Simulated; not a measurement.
The aim was a calculation of H12MgO6, charge +2, singlet, at a GFN2-xTB geometry (such geometries of metal compounds can be far from the true shape) with PBE/STO-3G.

Input for the program:
Input:
```yaml
crystal:
  periodic: [false, false, false]
  atoms:
    - {symbol: Mg, position_ang: [-0.00000000, 0.00000000, 0.00000000]}
    - {symbol: O, position_ang: [-0.67410002, 1.61759197, -0.90674974]}
    - {symbol: H, position_ang: [-1.47643835, 1.68900628, -1.43316959]}
    - {symbol: H, position_ang: [-0.26435890, 2.48826645, -0.90842274]}
    - {symbol: O, position_ang: [1.54915358, 1.02153103, 0.67067670]}
    - {symbol: H, position_ang: [1.60152104, 1.50787032, 1.49934817]}
    - {symbol: H, position_ang: [2.39901627, 1.13013345, 0.23260869]}
    - {symbol: O, position_ang: [1.01927525, -0.48278389, -1.61901432]}
    - {symbol: H, position_ang: [1.57980187, -1.25618434, -1.73574607]}
    - {symbol: H, position_ang: [1.05237658, 0.00944227, -2.44519975]}
    - {symbol: O, position_ang: [-1.01927525, 0.48278389, 1.61901432]}
    - {symbol: H, position_ang: [-1.57980187, 1.25618434, 1.73574607]}
    - {symbol: H, position_ang: [-1.05237658, -0.00944227, 2.44519975]}
    - {symbol: O, position_ang: [-1.54915358, -1.02153103, -0.67067670]}
    - {symbol: H, position_ang: [-1.60152104, -1.50787032, -1.49934817]}
    - {symbol: H, position_ang: [-2.39901627, -1.13013345, -0.23260869]}
    - {symbol: O, position_ang: [0.67410002, -1.61759197, 0.90674974]}
    - {symbol: H, position_ang: [0.26435890, -2.48826645, 0.90842274]}
    - {symbol: H, position_ang: [1.47643835, -1.68900628, 1.43316959]}
basis:
  gaussian:
    orbitals: STO-3G
hamiltonian:
  xc: pbe
total_charge: 2
accuracy: tight
```

It wrote (shortened):

```
Error: YAML parse error: error: line 29 column 1: unknown variant `tight`, expected one of low, medium, high
  --> <input>:29:1
   |
27 |   xc: pbe
28 | total_charge: 2
29 | accuracy: tight
   | ^ unknown variant `tight`, expected one of low, medium, high
```

Question: Why isn't this the intended calculation, and what should change?

Answer: accuracy has a value that isn't offered. The program stops before any SCF cycle: `Error: YAML parse error: error: line 29 column 1: unknown variant 'tight', expected one of low, medium, high`. Mend: low, medium or high.
```diff
 total_charge: 2
-accuracy: tight
```
The mended run converges to -648.91144 Eh.
